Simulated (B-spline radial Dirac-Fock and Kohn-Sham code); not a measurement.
**Muonic X-ray lines of ²⁶⁹Sg**

Nucleus: ²⁶⁹Sg, Fermi distribution (skin thickness 2.3 fm), rms radius 5.9666 fm (empirical formula).

Level of theory: the Dirac equation of a negative muon with reduced mass in the field of a spherical finite nucleus, with the Uehling potential to all orders; nuclear polarisation, deformation, hyperfine structure, self-energy, higher-order vacuum polarisation, relativistic recoil and electron screening are left out; a radial atomic solver. For strongly deformed nuclei the low levels mix with nuclear rotations, which this model lacks.

```
    transition  energy (keV)  point nucleus, no QED (keV)
 2p3/2 → 1s1/2          7308                        30460
 2p1/2 → 1s1/2          7001                        28520
 3p3/2 → 1s1/2         11300                        34980
 3d5/2 → 2p3/2          3814                         4648
 3d3/2 → 2p1/2          4010                         6457
 4f7/2 → 3d5/2          1575                         1577
 4f5/2 → 3d3/2          1661                         1682
 5g9/2 → 4f7/2         726.2                        722.1
6h11/2 → 5g9/2         391.9                        390.2
```

The 2p fine-structure splitting is 307.3 keV, and 2s lies 2211 keV above 2p1/2.

Values without a named source are computed, but for edge energies of neutral atoms, which are taken from tables.
